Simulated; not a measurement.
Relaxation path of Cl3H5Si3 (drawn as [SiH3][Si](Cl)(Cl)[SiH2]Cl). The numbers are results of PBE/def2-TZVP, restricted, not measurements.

```xyz
11

Cl    -0.2387     1.2276    -2.3828
Si    -0.4106     0.7303    -0.3568
Si     1.6144     0.7157     0.5803
Cl     2.8106    -0.7064    -0.3834
Si    -1.3198    -1.2984    -0.1622
Cl    -1.6205     2.1362     0.6131
H      1.4880     0.3690     2.0035
H      2.2242     2.0468     0.4462
H     -1.4349    -1.6432     1.2623
H     -2.6532    -1.2971    -0.7817
H     -0.4595    -2.2804    -0.8385
```
Charge 0, spin multiplicity 1.

Energy above the end point at the optimiser's evaluations (trial steps that it rejected included):

```
evaluation | kcal/mol
        1 | ############################## 5.83
        2 | #### 0.74
        3 | # 0.18
        4 | # 0.14
        5 |  0.07
        6 |  0.05
        8 |  0.01
        9 |  0.00
       10 |  0.00
       11 |  0.00
       12 |  0.00
       13 |  0.00
```

Distances along the way (Å):

```csv
evaluation,Si2–Si3,Si2–Si5,Si5–H9
1,2.23,2.23,1.47
3,2.36,2.35,1.50
5,2.36,2.36,1.50
8,2.36,2.35,1.50
10,2.36,2.35,1.50
13,2.36,2.35,1.50
```

Outcome: the intended bonds are there; minimum (C1). Another start of this set ends 3.77 kcal/mol lower at this level ([SiH3][SiH2][Si](Cl)(Cl)Cl; Cs).
